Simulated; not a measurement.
The protactinium ion Pa64+, configuration [Ar] 3d9. Method: scalar-relativistic Kohn-Sham, PBE, spin-polarised, spherical densities, finite nucleus; open shells are filled with parallel spins first (spin-orbit coupling, left out, can overturn this in heavy ions); Fermi nuclear charge, rms radius 5.6995 fm; computed with a radial shooting solver on a logarithmic mesh with Libxc functionals.

Normalised radial functions P(r) = r R(r), r in bohr:

```
   r/bohr * 3s up (the largest magnitude, 2.98, reaches the edge; | marks zero)
0.0006953                             |   *
 0.000784                             |   *
0.0008839                             |    *
0.0009887                             |    *
 0.001115                             |    *
 0.001257                             |     *
 0.001406                             |     *
 0.001585                             |      *
 0.001787                             |      *
 0.001999                             |       *
 0.002254                             |       *
 0.002521                             |        *
 0.002842                             |        *
 0.003205                             |        *
 0.003585                             |         *
 0.004042                             |         *
 0.004557                             |         *
 0.005097                             |         *
 0.005747                             |         *
 0.006479                             |         *
 0.007247                             |         *
 0.008171                             |        *
 0.009213                             |       *
  0.01031                             |      *
  0.01162                             |     *
   0.0131                             |   *
  0.01465                             | *
  0.01652                            *|
  0.01863                          *  |
  0.02083                       *     |
  0.02349                    *        |
  0.02628                  *          |
  0.02963               *             |
   0.0334              *              |
  0.03736             *               |
  0.04212             *               |
   0.0475               *             |
  0.05312                  *          |
   0.0599                      *      |
  0.06753                            *|
  0.07554                             |    *
  0.08517                             |          *
  0.09603                             |                 *
   0.1074                             |                     *
   0.1211                             |                         *
   0.1365                             |                          *
   0.1527                             |                         *
   0.1722                             |                      *
   0.1942                             |                  *
   0.2172                             |              *
   0.2448                             |         *
   0.2739                             |      *
   0.3088                             |   *
   0.3482                             | *
   0.3894                             |*
   0.4391                             *
    0.495                             *
   0.5537                             *
   0.6243                             *
   0.7039                             *
   0.7873                             *
   0.8877                             *
```

3s up: eigenvalue -9147.3 eV, 2 radial nodes at r = 0.0160, 0.0690 bohr, <r> = 0.147 bohr, 90 % of the charge inside 0.215 bohr.

The calculation behind this needed 0.16 s of wall time on one thread (processor not recorded).
